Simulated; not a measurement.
Cm LXXXVII, 10 electrons, occupied as [Ne] (the NIST ground configuration). All-electron calculation, Dirac Kohn-Sham, PBE, spin-unpolarised, spherical densities, finite nucleus; Fermi nuclear charge, rms radius 5.8153 fm. Program: a radial shooting solver on a logarithmic mesh with Libxc functionals.

Normalised radial functions P(r) = r R(r) (large component), r in bohr:

```
   r/bohr * 2s1/2 (the largest magnitude, 4.36, reaches the edge; | marks zero)
0.0007966                             |      *
 0.001097                             |        *
 0.001499                             |         *
 0.002064                             |           *
 0.002842                             |             *
 0.003914                             |              *
 0.005348                             |              *
 0.007364                             |             *
  0.01014                             |         *
  0.01385                             |  *
  0.01908                      *      |
  0.02628            *                |
  0.03618   *                         |
  0.04943  *                          |
  0.06808        *                    |
  0.09375                  *          |
   0.1281                         *   |
   0.1764                            *|
   0.2429                             *
   0.3345                             *
```

2s1/2: eigenvalue -33135 eV, 1 radial node at r = 0.0155 bohr, <r> = 0.0522 bohr, 90 % of the charge inside 0.0827 bohr.

The calculation behind this needed 0.03 s of wall time on one thread (processor not recorded).
